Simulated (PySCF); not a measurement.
Order these species by their calculated properties.

Each SMILES stands for a single optimised conformer of the isolated species, non-relativistic unless stated. Electronic properties by PySCF.

The conformers computed, where there is a choice (atom-mapped SMILES and torsion angles):
- `[CH2:1]=[C:2]([CH3:3])[C:4]([NH2:5])=[O:6]`: C1–C2–C4–N5 -39°, H–N5–C4–C2 179°, H–N5–C4–C2 -3°
- `[SiH3:1][SiH2:2][Si@@H:3]([SiH3:4])[PH2:5]`: Si1–Si2–Si3–Si4 -83°, H–P5–Si3–Si2 -171°, H–P5–Si3–Si2 -78°
- `[CH3:1][CH2:2][O:3][C:4]1=[N:5][CH2:6]1`: C1–C2–O3–C4 -176°, C2–O3–C4–N5 0°
- `[F:1][CH:2]([F:3])[O:4][C+:5]1[CH:6]=[CH:7][CH2:8][CH2:9]1`: F1–C2–O4–C5 59°, C2–O4–C5–C6 180°
- `[CH:1]#[C:2][CH2:3][CH:4]=[C:5]=[CH2:6]`: C2–C3–C4–C5 123°
- `[F:1][C:2]([F:3])([F:4])[CH2:5][N:6][SiH2:7][SiH3:8]`: F1–C2–C5–N6 61°, C2–C5–N6–Si7 7°, C5–N6–Si7–Si8 91°
- `[CH3:1][Si@@H:2]([N:3][SiH3:4])[C:5]([F:6])([F:7])[F:8]`: C1–Si2–C5–F6 -62°
- `[CH3:1][Si:2]([NH:3][SiH3:4])[C:5]([F:6])([F:7])[F:8]`: C1–Si2–N3–Si4 42°, C1–Si2–C5–F6 -67°
- `[O:1]=[S@@:2]1[C:3]([CH2:4][F:5])=[C:6][CH2:7][C@@H:8]1[F:9]`: S2–C3–C4–F5 68°
- `[CH3:1][Si@H:2]([NH:3][SiH2:4])[C:5]([F:6])([F:7])[F:8]`: C1–Si2–N3–Si4 50°, C1–Si2–C5–F6 -71°
- `[CH2:1]/[N:2]=[CH:3]\[c:4]1[n:5][n:6][cH:7][nH:8]1`: N2–C3–C4–N5 177°

Question: Rank by electronic spatial extent ⟨r²⟩ about the centre of nuclear charge, highest first (PBE0/def2-SVPD at GFN2-xTB geometries).
A. `FC(F)O[C+]1C=CCC1`
B. `C(=CCC#C)=C`
C. `CCOC1=NC1`
D. `C=C(C)C(N)=O`
E. `[SiH3][SiH2][Si@@H]([SiH3])P`

Answer: E (1840 bohr²), A (1169 bohr²), B (771 bohr²), C (718 bohr²), D (579 bohr²).

Question: Rank by HOMO–LUMO gap, lowest first (PBE0/def2-SVPD at GFN2-xTB geometries).
A. `C=C(C)C(N)=O`
B. `N1=C(C1)OCC`
C. `C#CCC=C=C`
D. `FC(F)O[C+]1C=CCC1`
E. `[SiH3][SiH2][Si@@H]([SiH3])P`

Answer: D (5.81 eV), E (6.48 eV), A (6.69 eV), C (7.54 eV), B (8.24 eV).

Question: By how much do the two ends of that ranking differ?

Answer: By 2.43 eV, between `CCOC1=NC1` and `FC(F)O[C+]1C=CCC1`.

Question: Rank by static isotropic polarisability, highest first (PBE0/def2-SVPD at GFN2-xTB geometries).
A. `FC(F)O[C+]1C=CCC1`
B. `C(=CCC#C)=C`
C. `[SiH3][SiH2][Si@@H]([SiH3])P`
D. `C=C(C)C(N)=O`

Answer: C (148.9 au), B (73.1 au), A (70.1 au), D (60.6 au).

Question: Give the two extremes of that set as polarisability volumes in Å³.

Answer: `C=C(C)C(N)=O`: 8.99 Å³; `[SiH3][SiH2][Si@@H]([SiH3])P`: 22.06 Å³.

Question: Rank by isotropic g value, lowest first (unrestricted B3LYP/pcH-1, mean-field spin–orbit at GFN2-xTB geometries).
A. `[CH2]/N=C\C1=NN=CN1` [radical]
B. `C[Si@H](N[SiH2])C(F)(F)F` [radical]
C. `FC(F)(F)C[N][SiH2][SiH3]` [radical]
D. `C[Si](N[SiH3])C(F)(F)F` [radical]
E. `F[C]1SCCS1` [radical]
F. `C[Si@H](C(F)(F)F)[N][SiH3]` [radical]
G. `O=[S@@]1C(CF)=[C]C[C@@H]1F` [radical]

Answer: D (2.00245), A (2.00260), B (2.00284), G (2.00373), C (2.00503), E (2.00581), F (2.01137).

Question: By how much do the two ends of that ranking differ?

Answer: By 0.00892, between `C[Si@@H]([N][SiH3])C(F)(F)F` [doublet state] and `C[Si](N[SiH3])C(F)(F)F` [doublet state].

Question: Rank by lowest singlet excitation, highest first (TDDFT PBE0/def2-SVPD at GFN2-xTB geometries).
A. `C(C=C=C)C#C`
B. `CCOC1=NC1`
C. `C=C(C(N)=O)C`
D. `[SiH2]([SiH3])[Si@@H]([SiH3])P`

Answer: B (6.34 eV), A (5.79 eV), D (5.42 eV), C (4.92 eV).

Question: Rank by HOMO energy, highest first (PBE0/def2-SVPD at GFN2-xTB geometries).
A. `CCOC1=NC1`
B. `C=C(C)C(N)=O`
C. `FC(F)O[C+]1C=CCC1`
D. `[SiH3][SiH2][Si@@H]([SiH3])P`

Answer: D (-7.28 eV), B (-7.52 eV), A (-7.62 eV), C (-13.86 eV).

Cost: 12 timed runs behind this (inputs of 10 to 16 atoms) took 14 s to 2.7 min of wall time each (median 53 s), on one thread of various AMD EPYC, Arm Neoverse and Intel Xeon processors. The hosts were shared with other jobs.
